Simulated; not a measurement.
Program: an electronic-structure code.

input.yaml

```yaml
crystal:
  periodic: [false, false, false]
  atoms:
    - { symbol: H, position_ang: [-0.1527, -0.0465, 0.2245] }
    - { symbol: Ge, position_ang: [-0.4127, 1.5676, -0.9168] }
    - { symbol: Si, position_ang: [0.3301, -1.6358, 1.0834] }
    - { symbol: H, position_ang: [-0.7207, 1.0744, -2.3253] }
    - { symbol: H, position_ang: [-1.3192, 2.797, -0.7868] }
    - { symbol: H, position_ang: [0.9679, 2.1876, -1.0993] }
    - { symbol: H, position_ang: [1.456, -2.1811, 0.3378] }
    - { symbol: H, position_ang: [0.6919, -1.2618, 2.4439] }
    - { symbol: H, position_ang: [-0.8405, -2.5016, 1.0386] }
magnetization:
  spin_polarized: true
  initial_magnetization: 1
basis:
  gaussian: { orbitals: def2-SVP }
hamiltonian:
  xc: pbe
  dispersion: d4
neb:
  order_check: false
  images: 7
  f_tol: 0.03
  max_iterations: 8
  final_atoms:
    - { symbol: H, position_ang: [-0.1527, -0.0465, 0.2245] }
    - { symbol: Ge, position_ang: [-0.4127, 1.5676, -0.9168] }
    - { symbol: Si, position_ang: [0.3301, -1.6358, 1.0834] }
    - { symbol: H, position_ang: [-0.7207, 1.0744, -2.3253] }
    - { symbol: H, position_ang: [-1.3192, 2.797, -0.7868] }
    - { symbol: H, position_ang: [0.9679, 2.1876, -1.0993] }
    - { symbol: H, position_ang: [1.456, -2.1811, 0.3378] }
    - { symbol: H, position_ang: [0.6919, -1.2618, 2.4439] }
    - { symbol: H, position_ang: [-0.8405, -2.5016, 1.0386] }
  initial_path: idpp
  relax_end_points: true
```

Command:

```bash
$ dft run input.yaml --threads 2 --pin off --max-ram 3072MiB --backend cpu --events-out ev --progress --plain --runs-dir out
```

What happens when this is run?

The input was rejected before any iteration.

```
Error: invalid value for `basis.gaussian`: such a run doesn't read neb.relax_end_points; remove what it names
```

Time and hardware: the PBE-D4/def2-SVP path search behind this (9 atoms in its input) lasted 0.03 s of wall time on 2 threads of Intel Xeon Platinum 8488C (Sapphire Rapids). The host was shared, and the program was a development build.
